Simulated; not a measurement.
Problem. Name a neutral molecule of B, C, Cl and H with LUMO energy (ωB97M-V/def2-TZVPP) between -0.15 and 0.15 eV and LUMO energy (B3LYP/def2-TZVPP) between -2.35 and -2.05 eV (PBE0-D4/def2-TZVP geometry).

Solution. `B[C@]1(Cl)C[C@H]1Cl` (0.06 eV, -2.08 eV); `BB(C)Cl` (0.09 eV, -2.06 eV); `BCBCl` (0.02 eV, -2.16 eV); `ClC1BC1` (0.10 eV, -2.14 eV); `BBCCCl` (0.04 eV, -2.09 eV); `BCB(C)Cl` (0.11 eV, -2.06 eV). Other molecules can fit too; these were computed, each in one conformer that needn't be the lowest.

B3LYP here is the variant with VWN-RPA as its local correlation; programs differ in this.

Wall-clock times of runs on species here: PBE0-D4/def2-TZVP vibrational analysis (4 runs), 54 s to 4.9 min each. They ran on 2 to 4 threads of various AMD EPYC, Arm Neoverse and Intel Xeon processors. Shared hosts; development build.
